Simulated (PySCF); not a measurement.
# [Yb(CH3)3]− at several levels of theory

Computed with PySCF 2.14.0 (density fitting, no spin-orbit coupling) at the geometry relaxed with PBE0:

```xyz
13
[Yb(CH3)3]− (singlet in the valence; each metal's 4f electrons, 14 of them, lie in its core potential, out of spins and levels)
Yb    0.0000    0.0000   -0.0065
C     2.6277   -0.0039    0.0042
H     3.0835    0.7017   -0.7254
H     3.0623    0.2912    0.9857
H     3.0831   -0.9927   -0.2237
C    -1.3104    2.2776    0.0042
H    -2.1494    2.3196   -0.7254
H    -1.7833    2.5064    0.9857
H    -0.6818    3.1664   -0.2237
C    -1.3172   -2.2737    0.0042
H    -0.9341   -3.0212   -0.7254
H    -1.2790   -2.7976    0.9857
H    -2.4013   -2.1737   -0.2237
```

| level | basis | state | HOMO (eV) | gap (eV) | charge on Yb1 (e) | population of f-type functions on Yb1 (polarisation alone where 4f lies in the core) | dipole about the centre of mass (D) | largest force component (eV/Å) |
| --- | --- | --- | --- | --- | --- | --- | --- | --- |
| PBE0 | Yb lcecp-0-SVP with ECP60, C def2-SVP, H def2-SVP | singlet | – | – | 0.60 | 0.00 | 0.04 | 0.01 |
| TPSS | the same | singlet | – | – | 0.54 | 0.00 | 0.04 | 0.20 |
| PBE0 | Yb lcecp-0-TZVP with ECP60, C def2-TZVP, H def2-TZVP | singlet | – | – | 1.35 | 0.01 | 0.05 | 0.33 |

In the lcecp rows the 4f levels are missing from HOMO and gap, and the state counts the valence alone.

Charges are Mulliken's, which hang on the basis. The relaxation used the grid (50, 194), these runs (75, 302) or, all-electron (x2c bases, spin-free X2C Hamiltonian), (99, 590).

**Question.** What does HF with Yb lcecp-0-SVP with ECP60, C def2-SVP, H def2-SVP give here?

**Answer.** state singlet, charge on Yb1 (e) 0.94, population of f-type functions on Yb1 (polarisation alone where 4f lies in the core) 0.01, dipole about the centre of mass (D) 0.05, largest force component (eV/Å) 0.61. Time: 2.8 s on 2 threads of Intel(R) Xeon(R) 6975P-C (Granite Rapids) (shared host), from an already converged density.

A frequency check found unstable modes (3, the lowest at -36 cm⁻¹), so the relaxed geometry is a saddle point, or these are noise. An lcecp potential fixes the number of 4f electrons, so in runs with it no electron can move into or out of that shell.
